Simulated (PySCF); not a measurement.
PySCF input (MN15/def2-TZVPD):

```python
from pyscf import gto, scf, dft

mol = gto.M(
    atom='''
    C     1.18568515   -0.00032916   -0.46617828
    C     0.18032070   -0.08185939    0.39341782
    O    -1.18095614    0.08485778   -0.01543692
    H     2.14850649   -0.15859626    0.05200681
    H     0.15785057   -0.27079231    1.47459053
    H    -1.05474301    0.24365758   -0.96653919
    ''',
    basis='def2-tzvpd',
    charge=-1,
    spin=0,
    verbose=4,
)

mf = dft.RKS(mol, xc='mn15').density_fit(auxbasis='def2-universal-jkfit')
mf.grids.level = 4
mf.conv_tol = 1e-9
mf.max_cycle = 100
mf.max_memory = 1500
mf.kernel()
if not mf.converged:
    mf = mf.newton()
    mf.kernel(mf.make_rdm1())
mf.analyze()
```

End of the output:

```
Extra cycle  E= -153.056523360319  delta_E= -1.42e-12  |g|= 2.27e-06  |ddm|= 9.17e-05
converged SCF energy = -153.056523360319
**** SCF Summaries ****
Total Energy =                        -153.056523360318778
Nuclear Repulsion Energy =              62.791942058934723
One-electron Energy =                 -337.443540899999050
Two-electron Energy =                  121.595075480745564
Two-electron Coulomb Energy =          142.079936813916277
DFT Exchange-Correlation Energy =      -20.484861333170713
HOMO-LUMO gap [eV] =                     5.932128178294735
**** MO energy ****
MO #1   energy= -18.617779499209   occ= 2
MO #2   energy= -9.86120197046535  occ= 2
MO #3   energy= -9.77299827585946  occ= 2
MO #4   energy= -0.856955433347579 occ= 2
MO #5   energy= -0.53854283690178  occ= 2
MO #6   energy= -0.404630871332824 occ= 2
MO #7   energy= -0.287247213684356 occ= 2
MO #8   energy= -0.253779450057209 occ= 2
MO #9   energy= -0.208962376382786 occ= 2
MO #10  energy= -0.182232120995813 occ= 2
MO #11  energy= -0.0410074059535219 occ= 2
MO #12  energy= -0.0159750574934989 occ= 2
MO #13  energy= 0.202026633928419  occ= 0
MO #14  energy= 0.223810372148132  occ= 0
MO #15  energy= 0.229652477672062  occ= 0
MO #16  energy= 0.257678031065681  occ= 0
MO #17  energy= 0.267973160100654  occ= 0
MO #18  energy= 0.27047328630327   occ= 0
MO #19  energy= 0.298919848264872  occ= 0
MO #20  energy= 0.307795334060225  occ= 0
MO #21  energy= 0.323070195046478  occ= 0
MO #22  energy= 0.357733374731433  occ= 0
MO #23  energy= 0.371552115781567  occ= 0
MO #24  energy= 0.410358182173773  occ= 0
MO #25  energy= 0.415172726452453  occ= 0
MO #26  energy= 0.423572519038336  occ= 0
MO #27  energy= 0.440564494284839  occ= 0
MO #28  energy= 0.454807605152754  occ= 0
MO #29  energy= 0.463977982790764  occ= 0
MO #30  energy= 0.464011069169408  occ= 0
MO #31  energy= 0.47306220320637   occ= 0
MO #32  energy= 0.491996041889793  occ= 0
MO #33  energy= 0.506785361306645  occ= 0
MO #34  energy= 0.519167125188916  occ= 0
MO #35  energy= 0.539756099377246  occ= 0
MO #36  energy= 0.542505956226047  occ= 0
MO #37  energy= 0.557408092091038  occ= 0
MO #38  energy= 0.562961854053339  occ= 0
MO #39  energy= 0.600081011089661  occ= 0
MO #40  energy= 0.601634435477742  occ= 0
MO #41  energy= 0.617106961553766  occ= 0
MO #42  energy= 0.628894668004951  occ= 0
MO #43  energy= 0.670986457331031  occ= 0
MO #44  energy= 0.685654334515062  occ= 0
MO #45  energy= 0.71385584203301   occ= 0
MO #46  energy= 0.731631493776242  occ= 0
MO #47  energy= 0.740963686635321  occ= 0
MO #48  energy= 0.763208117892699  occ= 0
MO #49  energy= 0.773863553098355  occ= 0
MO #50  energy= 0.783286495821257  occ= 0
MO #51  energy= 0.822587037142955  occ= 0
MO #52  energy= 0.831682006346224  occ= 0
MO #53  energy= 0.861897250391745  occ= 0
MO #54  energy= 0.86283003064903   occ= 0
MO #55  energy= 0.920801697898783  occ= 0
MO #56  energy= 0.935306293413317  occ= 0
MO #57  energy= 0.980489635425616  occ= 0
MO #58  energy= 0.988734146917479  occ= 0
MO #59  energy= 1.02136020697056   occ= 0
MO #60  energy= 1.02809340312993   occ= 0
MO #61  energy= 1.10951489050561   occ= 0
MO #62  energy= 1.13179415374897   occ= 0
MO #63  energy= 1.15438573872349   occ= 0
MO #64  energy= 1.17831423678259   occ= 0
MO #65  energy= 1.26154298794719   occ= 0
MO #66  energy= 1.28546502893826   occ= 0
MO #67  energy= 1.29830771112853   occ= 0
MO #68  energy= 1.35686667183867   occ= 0
MO #69  energy= 1.44099784725118   occ= 0
MO #70  energy= 1.45659293668079   occ= 0
MO #71  energy= 1.50380488161725   occ= 0
MO #72  energy= 1.5996144455392    occ= 0
MO #73  energy= 1.66873640649899   occ= 0
MO #74  energy= 1.73604647654085   occ= 0
MO #75  energy= 1.82658915886437   occ= 0
MO #76  energy= 1.92217516890629   occ= 0
MO #77  energy= 1.93138657392785   occ= 0
MO #78  energy= 1.98107453819274   occ= 0
MO #79  energy= 2.01514304013574   occ= 0
MO #80  energy= 2.04824413180326   occ= 0
MO #81  energy= 2.10938682476891   occ= 0
MO #82  energy= 2.10976495048312   occ= 0
MO #83  energy= 2.13101088526635   occ= 0
MO #84  energy= 2.15635404803017   occ= 0
MO #85  energy= 2.23878337021043   occ= 0
MO #86  energy= 2.24898625891595   occ= 0
MO #87  energy= 2.34607020792802   occ= 0
MO #88  energy= 2.39142469952308   occ= 0
MO #89  energy= 2.40950103982599   occ= 0
MO #90  energy= 2.469216541885     occ= 0
MO #91  energy= 2.57464527348247   occ= 0
MO #92  energy= 2.63271792628046   occ= 0
MO #93  energy= 2.69390448983242   occ= 0
MO #94  energy= 2.7347327988947    occ= 0
MO #95  energy= 2.81777041265054   occ= 0
MO #96  energy= 2.82562226898545   occ= 0
MO #97  energy= 2.90025927564509   occ= 0
MO #98  energy= 2.90783659653605   occ= 0
MO #99  energy= 3.01976885986422   occ= 0
MO #100 energy= 3.02591132090188   occ= 0
MO #101 energy= 3.0856021457002    occ= 0
MO #102 energy= 3.12276461003767   occ= 0
MO #103 energy= 3.17523215423553   occ= 0
MO #104 energy= 3.17825539245149   occ= 0
MO #105 energy= 3.19531813029154   occ= 0
MO #106 energy= 3.27705482006414   occ= 0
MO #107 energy= 3.3088628260552    occ= 0
[...]
```
